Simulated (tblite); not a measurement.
Start geometry of `C#CC1C=CC=CC=C1` from a force field or distance geometry (Å):
```
atom  x, y, z in Å
C1     3.5371   -0.3815   -0.2445
C2     2.3453   -0.3145    0.0089
C3     0.9427   -0.2689    0.3476
C4     0.4608    1.1620    0.2252
C5    -0.7693    1.6566    0.2595
C6    -2.0144    0.8668    0.3925
C7    -2.1831   -0.4010    0.0112
C8    -1.2057   -1.2978   -0.6162
C9     0.1123   -1.1997   -0.4429
H10    4.5694   -0.4316   -0.4627
H11    0.7528   -0.5274    1.4274
H12    1.2472    1.9114    0.1198
H13   -0.8914    2.7347    0.1655
H14   -2.8435    1.3786    0.8498
H15   -3.1683   -0.8378    0.1931
H16   -1.5848   -2.0881   -1.2511
H17    0.6858   -1.9498   -0.9930
```

Problem. What comes out of this run: tblite 0.8.0, GFN2-xTB geometry optimisation, gas phase?

Solution. 
```
atom  x, y, z in Å
C1     3.491   -0.532    0.127
C2     2.308   -0.374    0.217
C3     0.874   -0.192    0.281
C4     0.445    1.204   -0.073
C5    -0.800    1.624    0.183
C6    -1.872    0.780    0.630
C7    -2.044   -0.507    0.253
C8    -1.177   -1.213   -0.647
C9     0.146   -1.033   -0.729
H10    4.529   -0.672    0.067
H11    0.514   -0.438    1.290
H12    1.178    1.854   -0.526
H13   -1.049    2.665    0.025
H14   -2.662    1.263    1.193
H15   -2.964   -1.007    0.528
H16   -1.657   -1.914   -1.318
H17    0.733   -1.496   -1.509
```

The energy falls by 36.5 kJ/mol over 57 L-BFGS steps, the largest force on an atom goes from 2.62 to 0.010 eV/Å, and the atoms move by 0.374 Å rms after alignment. The bond that changes most is C5–C6 (both ends alkene CH carbon), which shortens by 0.045 Å. Bonds longer at the end by more than 0.005 Å: 4 of 17; shorter: 10. Among the angles that change most is C3–C9–C8, from 132.2° to 120.9°. Among the dihedrals that turn most is C4–C3–C9–C8, from -43° to -72°. Rotational constants go from 3670, 1215, 940.3 to 3686, 1254, 1006 MHz. The orientation of the end geometry is arbitrary; only internal coordinates are fixed.

Time: 0.29 s of wall time. Hardware: one thread of an Arm Neoverse V2, no GPU, shared host with 96 logical CPUs at a one-minute load of 36.

Its GFN2-xTB frequencies are all real (lowest 102 cm⁻¹). One conformer, not necessarily the lowest. 3 starts were optimised and ended at 0.00, 0.95 and 0.96 kcal/mol (GFN2-xTB); the lowest of these is shown.

The numbers are calculated, not measured.
